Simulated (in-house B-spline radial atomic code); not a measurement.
Inner levels of californium as electrons are removed. A shift is the extra binding of the orbital against the neutral atom ([Rn] 5f10 7s2). The density at the nucleus is averaged over the nuclear charge. Computed with an all-electron radial atomic-structure program (B-spline basis): Dirac-Hartree-Fock, average of the configuration, finite nuclei.

```tsv
ion	configuration	shift of 3d5/2 (eV)	shift of 2s1/2 (eV)	shift of 4d5/2 (eV)	radius of 3d5/2 (bohr)	radius of 2s1/2 (bohr)	radius of 4d5/2 (bohr)	Σ<r²> (bohr²)	change of density at nucleus (bohr⁻³)
Cf50+	[Kr] 4d10 4f2	2349.96	2393.87	2071.64	0.12856	0.051143	0.29737	2.2848	-13447.7
Cf51+	[Kr] 4d10 4f1	?	?	?	?	?	?	?	?
Cf52+	[Kr] 4d10	2549.95	2597.34	2229.47	0.12831	0.051146	0.29387	2.0809	-11028.4
Cf53+	[Kr] 4d9	2647.33	2704.89	2307.72	0.12832	0.051141	0.29215	1.9689	-9382.82
Cf54+	[Kr] 4d8	?	?	?	?	?	?	?	?
Cf55+	[Kr] 4d7	2844.82	2923.46	2466.07	0.12802	0.051129	0.28907	1.7515	-6005.38
Cf56+	[Kr] 4d6	2944.93	3034.47	2546.18	0.12786	0.051123	0.28756	1.646	-4273.47
Cf57+	[Kr] 4d5	3045.93	3146.63	2626.91	0.1277	0.051117	0.28606	1.5425	-2512.41
Cf58+	[Kr] 4d4	?	?	?	?	?	?	?	?
Cf59+	[Kr] 4d3	3250.64	3374.4	2790.23	0.12738	0.051104	0.28311	1.3415	1096.68
Cf60+	[Kr] 4d2	3354.34	3490.01	2872.82	0.12722	0.051098	0.28166	1.2438	2944.78
Cf61+	[Kr] 4d1	3458.94	3606.77	2956.04	0.12705	0.051091	0.28023	1.148	4821.93
```

Task: Fill in the row of Cf51+.

Result: shift of 3d5/2 (eV): 2449.31; shift of 2s1/2 (eV): 2494.88; shift of 4d5/2 (eV): 2150.14; radius of 3d5/2 (bohr): 0.12844; radius of 2s1/2 (bohr): 0.051144; radius of 4d5/2 (bohr): 0.29561; Σ<r²> (bohr²): 2.1814; change of density at nucleus (bohr⁻³): -12253.8.

Task: Fill in the row of Cf54+.

Result: shift of 3d5/2 (eV): 2745.62; shift of 2s1/2 (eV): 2813.6; shift of 4d5/2 (eV): 2386.59; radius of 3d5/2 (bohr): 0.12817; radius of 2s1/2 (bohr): 0.051135; radius of 4d5/2 (bohr): 0.2906; Σ<r²> (bohr²): 1.8592; change of density at nucleus (bohr⁻³): -7708.53.

Task: Fill in the row of Cf58+.

Result: shift of 3d5/2 (eV): 3147.84; shift of 2s1/2 (eV): 3259.94; shift of 4d5/2 (eV): 2708.26; radius of 3d5/2 (bohr): 0.12754; radius of 2s1/2 (bohr): 0.051111; radius of 4d5/2 (bohr): 0.28458; Σ<r²> (bohr²): 1.441; change of density at nucleus (bohr⁻³): -722.36.

Timing: 13 timed runs behind this took 0.43 to 2.6 s of wall time each (median 0.7 s), on one thread (processor not recorded).
